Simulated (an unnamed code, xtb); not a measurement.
## Relative energy of two conformers of CH4AlFTe

We compare a, `C[Te][AlH][F]`, a singlet, with b, `C[Te][AlH][F]`, a singlet. Both are isolated molecules in the gas phase, relaxed with B3LYP-D3(BJ)/def2-SVP.

a (Å):

```xyz
8

C     1.5414    1.0529   -1.7216
Al    0.1276   -0.5699    0.9606
F    -0.1129   -1.6065   -0.3322
Te    1.3317    1.5668    0.4085
H    -0.3999   -0.9954    2.3804
H     2.6118    1.0291   -1.9559
H     1.0843    0.0727   -1.8978
H     1.0321    1.8287   -2.3047
```

b (Å):

```yaml
atoms:
  - { symbol: C, position_ang: [0.5620, -0.2124, -2.4331] }
  - { symbol: Al, position_ang: [2.3863, 2.2405, -0.8758] }
  - { symbol: F, position_ang: [3.4899, 2.9227, 0.1745] }
  - { symbol: Te, position_ang: [2.0858, -0.2541, -0.8482] }
  - { symbol: H, position_ang: [0.3835, 0.8212, -2.7551] }
  - { symbol: H, position_ang: [-0.3592, -0.6453, -2.0261] }
  - { symbol: H, position_ang: [0.9333, -0.8107, -3.2733] }
  - { symbol: H, position_ang: [1.5751, 3.1830, -1.8438] }
```

Q: Estimate which is lower in electronic energy at CCSD(T)/def2-SVP + ΔMP2/def2-TZVPP, and by roughly how much.

A: Too close to call at this level: CCSD(T)/def2-SVP + ΔMP2/def2-TZVPP gives E(b) − E(a) = +0.003 eV.

How the difference moves with the method:

```json
{"level": "B3LYP-D3(BJ)/def2-SVP", "geometry": "B3LYP-D3(BJ)/def2-SVP", "E(b) − E(a) (eV)": "+0.020", "departure from the last row (eV)": "+0.017", "job, with rough time for the two": "optimisation, 8.7 min"}
{"level": "HF/def2-SVP", "geometry": "B3LYP-D3(BJ)/def2-SVP", "E(b) − E(a) (eV)": "+0.018", "departure from the last row (eV)": "+0.015", "job, with rough time for the two": "part of the CCSD(T) run"}
{"level": "MP2/def2-SVP", "geometry": "B3LYP-D3(BJ)/def2-SVP", "E(b) − E(a) (eV)": "+0.014", "departure from the last row (eV)": "+0.011", "job, with rough time for the two": "part of the CCSD(T) run"}
{"level": "CCSD(T)/def2-SVP", "geometry": "B3LYP-D3(BJ)/def2-SVP", "E(b) − E(a) (eV)": "+0.015", "departure from the last row (eV)": "+0.012", "job, with rough time for the two": "single point"}
{"level": "CCSD(T)/def2-SVP + ΔMP2/def2-TZVPP", "geometry": "B3LYP-D3(BJ)/def2-SVP", "E(b) − E(a) (eV)": "+0.003", "departure from the last row (eV)": "", "job, with rough time for the two": "single point, 99 s"}
```

The largest departure from CCSD(T)/def2-SVP + ΔMP2/def2-TZVPP is that of B3LYP-D3(BJ)/def2-SVP, 0.017 eV. Levels run at GFN2-xTB geometries aren't shown. The last row adds to CCSD(T) the change of the MP2 difference between the two basis sets, here −0.012 eV.

With harmonic frequencies from B3LYP-D3(BJ)/def2-SVP (ideal gas, rigid rotor, one conformer each, 298.15 K, 1 atm): the zero-point term adds −0.004 eV; ΔH is +0.001 and ΔG −0.010 eV.

The correlated steps freeze 11 core orbitals; the filled d shell of Te is correlated, in a basis made for valence electrons. Atoms past krypton carry core potentials in the def2 sets and no spin–orbit term is included. Programs: unnamed code; the last row on 1 thread of AMD EPYC (Zen 3) on a shared host.

Run times: 14 timed runs behind this (inputs of 8 atoms), on one thread of AMD EPYC (Zen 3). The machines were shared, and the unnamed code was a development build.
